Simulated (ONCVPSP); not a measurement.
**Pseudopotential generation for curium (Cm): ONCV, PBE, fully relativistic.**

```json
{
 "Element": "curium (Cm)",
 "Generator": "ONCVPSP 4.0.1",
 "Type": "optimised norm-conserving Vanderbilt (ONCV)",
 "Functional": "PBE",
 "Relativity": "fully relativistic",
 "Frozen core": "[Xe] 4f14 5d10",
 "Valence charge": "18",
 "Reference configuration": "5f7 6s2 6p6 6d1.5 7s1.5",
 "Partial waves": "6s+7s: rc 2.50 bohr, ncon 3, nbas 6, qcut 3.9 1/bohr, 2 projectors; 6p: rc 1.70 bohr, ncon 4, nbas 6, qcut 4.3 1/bohr, 1 projector; 6d: rc 4.00 bohr, ncon 4, nbas 8, qcut 3.8 1/bohr, 2 projectors, debl 1.4 Ha; 5f: rc 1.65 bohr, ncon 4, nbas 8, qcut 11.7 1/bohr, 3 projectors, debl 2.6 Ha",
 "Local potential": "polynomial inside 1.25 bohr (lpopt 4, dvloc0 2 Ha)",
 "Core correction": "none"
}
```

Open shells are filled in proportion to 2j + 1.

All-electron outer shells of the reference configuration (PBE, scalar-relativistic, ld1.x):

| shell | level (eV) | outermost node (bohr) | outermost maximum (bohr) |
| --- | --- | --- | --- |
| 5d | -120.65 | 0.40 | 0.73 |
| 6s | -55.64 | 0.72 | 1.23 |
| 6p | -25.57 | 0.82 | 1.49 |
| 5f | -6.40 | 0.40 | 0.91 |
| 7s | -4.39 | 1.60 | 3.27 |
| 6d | -1.81 | 0.98 | 2.28 |

Calculated quality:

```json
{"Cutoffs needed": "49 Ha and 55 Ha (the cutoffs (Ha) at which the residual kinetic energy of the hardest occupied pseudo-wave falls to 1 and 0.1 mHa per electron)", "Ghost test": "no bound ghost flagged; GHOST(+) flagged for s at 21.3 eV, d5/2 at 56.2 eV, d3/2 at 78.6 eV", "Largest excitation error": "-5.8 meV (all-electron minus pseudo) for 5f7 6s2 6p6 6d2 7s0, out of 4 test configurations"}
```

Generation and tests took about 10 s on one core of a shared server CPU.
